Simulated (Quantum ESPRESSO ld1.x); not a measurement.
All-electron atom: U2+ in [Rn] 5f(up 3.5, down 0.5) (fractional occupations, a model configuration).

All-electron calculation, scalar-relativistic Kohn-Sham, LDA (Slater exchange, Perdew-Wang correlation), spin-polarised, spherical densities, point nucleus. Program: ld1.x of Quantum ESPRESSO 7.5.

Energy parts (hartree):
part                      energy
total                 -27964.480
kinetic                32923.334
electron-nucleus      -70810.976
Hartree                10381.133
exchange-correlation    -457.972

Orbitals (lengths in bohr, moments of r in powers of bohr; <r^-3> diverges for s and p1/2):
orbital  occ.  eigenvalue (hartree)       <r^4>  <r^-3>
1s up       1            -4264.1602   1.955e-07       -
1s down     1            -4264.1603   1.955e-07       -
2s up       1             -797.5949  0.00002679       -
2s down     1             -797.5945  0.00002679       -
2p up       3             -662.4916  0.00002443   47500
2p down     3             -662.4913  0.00002443   47500
3s up       1             -201.5988   0.0009461       -
3s down     1             -201.5903   0.0009461       -
3p up       3             -164.1205    0.001130   11520
3p down     3             -164.1118    0.001130   11520
3d up       5             -131.6742   0.0008718    1280
3d down     5             -131.6672   0.0008717    1280
4s up       1              -51.5772     0.01916       -
4s down     1              -51.5708     0.01916       -
4p up       3              -39.3396     0.02668    3030
4p down     3              -39.3338     0.02667    3029
4d up       5              -27.0564     0.03355   306.7
4d down     5              -27.0500     0.03353   306.7
4f up       7              -14.0268     0.03881   68.45
4f down     7              -14.0177     0.03874   68.46
5s up       1              -11.7360      0.3470       -
5s down     1              -11.7060      0.3455       -
5p up       3               -7.9504      0.5776   717.4
5p down     3               -7.9113      0.5743   720.5
5d up       5               -3.9882       1.215   58.58
5d down     5               -3.9393       1.208   58.94
5f up     3.5               -0.5201       19.22   5.106
5f down   0.5               -0.4695       22.77   4.982
6s up       1               -2.1693       8.621       -
6s down     1               -2.1148       8.778       -
6p up       3               -1.2780       21.15   112.3
6p down     3               -1.2337       21.99   109.6

The highest occupied level is 5f down at -12.777 eV. The density falls to 0.001 e/bohr^3 at r = 3.83 bohr.

Cost: the calculation behind this needed 1 s of wall time on one thread (processor not recorded).
